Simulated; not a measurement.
**Nudged elastic band run: CH4FOSi, charge +1**

Input file:

```yaml
crystal:
  periodic: [false, false, false]
  atoms:
    - { symbol: O, position_ang: [-0.248694, 1.352025, -0.460159] }
    - { symbol: Si, position_ang: [0.701293, 0.171847, 0.65846] }
    - { symbol: C, position_ang: [0.180462, -1.436411, 0.028736] }
    - { symbol: F, position_ang: [-0.202635, -1.649771, -1.195606] }
    - { symbol: H, position_ang: [-1.208336, 1.534467, -0.423968] }
    - { symbol: H, position_ang: [0.182186, 1.924118, -1.122765] }
    - { symbol: H, position_ang: [0.092282, 0.466965, 1.978356] }
    - { symbol: H, position_ang: [0.503443, -2.363241, 0.536945] }
total_charge: 1
basis:
  gaussian: { orbitals: def2-SVP }
hamiltonian:
  xc: b3lyp
neb:
  order_check: false
  images: 5
  f_tol: 0.05
  max_iterations: 60
  initial_path: idpp
  final_atoms:
    - { symbol: O, position_ang: [-0.24863714, 1.35245838, -0.45864726] }
    - { symbol: Si, position_ang: [0.70064185, 0.17171452, 0.65952869] }
    - { symbol: C, position_ang: [0.18015299, -1.43588384, 0.02813413] }
    - { symbol: F, position_ang: [-0.19886281, -1.64845928, -1.19773871] }
    - { symbol: H, position_ang: [0.18237112, 1.9270894, -1.11891894] }
    - { symbol: H, position_ang: [-1.20968139, 1.52860428, -0.42881371] }
    - { symbol: H, position_ang: [0.09203626, 0.46726917, 1.97972095] }
    - { symbol: H, position_ang: [0.50198011, -2.36279362, 0.53673386] }
```

Command:

```bash
$ dft run input.yaml --threads 1 --pin off --max-ram 2048MiB --backend cpu --events-out ev --progress --plain --runs-dir out
```

Output, in part (warnings, iteration lines, the closing report on the highest movable image, with atoms numbered from 0):

```
NEB end point (image 0): max|allowed force component| = 4.987e-3 eV/Å (the criterion of neb.relax_end_points is 1.000e-2)
NEB end point (image 6): max|allowed force component| = 7.300e-3 eV/Å (the criterion of neb.relax_end_points is 1.000e-2)
NEB iter   1: max|band force component| = 1.019e0 eV/Å  barrier→ = 0.2112 eV  barrier← = 0.2112 eV  Δτ_max = 0.1154 Å  (183 SCF iters)
NEB iter   2: max|band force component| = 6.145e-1 eV/Å  barrier→ = 0.1303 eV  barrier← = 0.1303 eV  Δτ_max = 0.2000 Å  (129 SCF iters)
NEB iter   3: max|band force component| = 1.594e0 eV/Å  barrier→ = 0.3426 eV  barrier← = 0.3426 eV  Δτ_max = 0.1026 Å  (143 SCF iters)
NEB iter   4: max|band force component| = 6.791e-1 eV/Å  barrier→ = 0.0901 eV  barrier← = 0.0901 eV  Δτ_max = 0.0863 Å  (147 SCF iters)
NEB iter   5: max|band force component| = 1.631e-1 eV/Å  barrier→ = 0.0653 eV  barrier← = 0.0653 eV  CI = image 3  Δτ_max = 0.0327 Å  (133 SCF iters)
NEB iter   6: max|band force component| = 1.436e-1 eV/Å  barrier→ = 0.0625 eV  barrier← = 0.0625 eV  CI = image 3  Δτ_max = 0.0862 Å  (133 SCF iters)
NEB iter   7: max|band force component| = 1.390e-1 eV/Å  barrier→ = 0.0604 eV  barrier← = 0.0604 eV  CI = image 3  Δτ_max = 0.0492 Å  (131 SCF iters)
NEB iter   8: max|band force component| = 1.391e-1 eV/Å  barrier→ = 0.0601 eV  barrier← = 0.0601 eV  CI = image 3  Δτ_max = 0.0246 Å  (132 SCF iters)
NEB iter   9: max|band force component| = 6.855e-2 eV/Å  barrier→ = 0.0598 eV  barrier← = 0.0598 eV  CI = image 3  Δτ_max = 0.0381 Å  (132 SCF iters)
NEB iter  10: max|band force component| = 3.881e-2 eV/Å  barrier→ = 0.0598 eV  barrier← = 0.0598 eV  CI = image 3  Δτ_max = 0.0306 Å  (130 SCF iters)
NEB iter  11: max|band force component| = 1.308e-1 eV/Å  barrier→ = 0.0595 eV  barrier← = 0.0595 eV  CI = image 3  Δτ_max = 0.0153 Å  (26 SCF iters)
NEB iter  12: max|band force component| = 1.776e-1 eV/Å  barrier→ = 0.0595 eV  barrier← = 0.0595 eV  CI = image 3  Δτ_max = 0.0077 Å  (129 SCF iters)
NEB iter  13: max|band force component| = 6.158e-2 eV/Å  barrier→ = 0.0594 eV  barrier← = 0.0594 eV  CI = image 3  Δτ_max = 0.0154 Å  (129 SCF iters)
NEB iter  14: max|band force component| = 1.108e-1 eV/Å  barrier→ = 0.0592 eV  barrier← = 0.0592 eV  CI = image 3  Δτ_max = 0.0077 Å  (129 SCF iters)
NEB iter  15: max|band force component| = 2.019e-2 eV/Å  barrier→ = 0.0591 eV  barrier← = 0.0591 eV  CI = image 3  Δτ_max = 0.0000 Å  (258 SCF iters)
Total energy: -13727.60287301 eV, -504.4801006796 hartree
Atom 0 at    -0.407018     1.299553    -0.356525 Å, force    -0.000385     0.010948     0.001006 eV/Å
Atom 1 at     0.421046     0.166461     0.905384 Å, force    -0.002532     0.003357    -0.000981 eV/Å
Atom 2 at     0.465430    -1.345749    -0.055305 Å, force     0.007544    -0.000611    -0.000540 eV/Å
Atom 3 at     0.466269    -1.305487    -1.368960 Å, force    -0.002321    -0.000579    -0.003602 eV/Å
Atom 4 at    -0.933048     2.097438    -0.159772 Å, force     0.000110    -0.001352     0.002487 eV/Å
Atom 5 at    -0.327827     1.161202    -1.320791 Å, force     0.001743    -0.009438    -0.000853 eV/Å
Atom 6 at    -0.561236     0.215344     2.014602 Å, force    -0.001366    -0.001109     0.001949 eV/Å
Atom 7 at     0.876383    -2.288762     0.341366 Å, force    -0.002793    -0.001217     0.000534 eV/Å
Dipole moment:    -0.351125     0.733651     0.131744 e Å
```

The forces met the threshold. The band force fell under the threshold earlier too, but the program's further tests of the path sent the band on. A vibrational analysis at the climbing image gives one clearly imaginary mode, 180i cm⁻¹: a first-order saddle point. Limits of this set-up: the dipole of an ion depends on the origin.

Final band (atoms are numbered from 1 in the order of the input):

| image | path coordinate (Å) | energy (kJ/mol) | dihedral H6–O1–Si2–C3 (°) |
| --- | --- | --- | --- |
| 0 | 0.00 | 0.0 | -112 |
| 1 | 0.52 | 1.3 | -78 |
| 2 | 1.03 | 4.1 | -46 |
| 3 | 1.55 | 5.7 | -28 |
| 4 | 2.19 | 3.7 | -7 |
| 5 | 2.82 | 1.8 | 32 |
| 6 | 3.46 | 0.0 | 73 |

The run took 2.9 min on 1 thread of Arm Neoverse V1, on a shared host, peak memory 0.25 GiB.
